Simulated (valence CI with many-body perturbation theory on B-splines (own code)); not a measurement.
E1 transitions of Pa²⁸⁺

Method: relativistic CI+MBPT: three valence electrons over a frozen Dirac-Fock core [Kr] 4d10 4f14, a basis of 11 s, 11 p, 9 d, 7 f, 5 g, 2 h, 1 i functions for each j, with the one-electron correlation potential Σ1, the two-electron term Σ2, the three-electron term Σ3, Breit, model QED; selected CI, second order for the rest (own B-spline code, finite nucleus).

The last digits are not significant, and no measured levels were compared; by estimate large intervals hold to a few tenths of a per cent, small ones and those within an open d or f shell to about a per cent. The list stops below the first excitations out of the core.

Lines 1 to 9 of 9 in falling wavelength, among levels below 1220600 cm⁻¹, chosen from the strongest by gf and those to the six lowest levels. Wavelengths and rates use the calculated energies. Electric multipoles are in the length gauge, E1 and E2 with the static RPA response of the core. Weak lines are less certain than strong ones. Lines between different terms over intervals too small for the method are left out, as are lines whose strength nearly cancels. The highest levels of a list are the least certain.

Levels are named by their leading jj configuration (3d3/2^4 stands for four electrons in 3d with j = 3/2), which in mixed levels can hold well under half, so a name can repeat and another be missing. Letters in brackets count levels of one name in rising energy.

```tsv
λ vac (nm)	Upper	Lower	A (s⁻¹)	S (a.u.) with core polarisation	S without
1248	(5s^2 5p3/2) J=3/2	(5s 5p1/2^2) J=1/2	3.56e+02	1.36e-03	1.63e-03
21.81	(5s 5p1/2 5p3/2) J=3/2 [a]	(5s^2 5p3/2) J=3/2	1.77e+09	3.63e-02	4.38e-02
20.03	(5s 5p1/2 5p3/2) J=5/2	(5s^2 5p3/2) J=3/2	1.02e+10	2.44e-01	2.94e-01
19.17	(5s 5p1/2^2) J=1/2	(5s^2 5p1/2) J=1/2	2.23e+10	1.55e-01	1.86e-01
18.08	(5s 5p1/2 5p3/2) J=3/2 [b]	(5s^2 5p3/2) J=3/2	1.41e+10	1.64e-01	1.97e-01
17.84	(5s 5p1/2 5p3/2) J=1/2	(5s^2 5p3/2) J=3/2	1.82e+10	1.02e-01	1.23e-01
10.12	(5s 5p1/2 5p3/2) J=3/2 [a]	(5s^2 5p1/2) J=1/2	2.53e+09	5.17e-03	6.14e-03
9.236	(5s 5p1/2 5p3/2) J=3/2 [b]	(5s^2 5p1/2) J=1/2	2.68e+11	4.17e-01	4.95e-01
9.172	(5s 5p1/2 5p3/2) J=1/2	(5s^2 5p1/2) J=1/2	4.62e+11	3.52e-01	4.18e-01
```

The run behind this took 82 s of wall time on one thread of Arm Neoverse V1. The host was shared with other jobs, which can slow a run.
